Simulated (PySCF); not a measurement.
All values below come from PySCF 2.14.0 with PBE-D3(BJ)/def2-TZVP // PBE0-D3(BJ)/def2-TZVP. Isolated molecules, 0 K electronic values unless said otherwise. Excitations are Tamm–Dancoff values on a coarser integration grid. The basis has no diffuse functions, so Rydberg states are missing or too high.

Reference species (SMILES): `C/[SiH]=[SiH]/[SiH3]` (neutral, multiplicity 1).

```yaml
T1 excitation (TDA): 1.89 eV
brightest of the four lowest singlets (TDA): 4.19 eV
```

Changed species: `[SiH2]=C([SiH3])[SiH3]`.

**Question.** What does the change do to the T1 excitation (TDA) and brightest of the four lowest singlets (TDA)?

**Answer.** the T1 excitation (TDA) increases by 0.81 eV, to 2.70 eV; the brightest of the four lowest singlets (TDA) rises by 0.53 eV, to 4.72 eV.
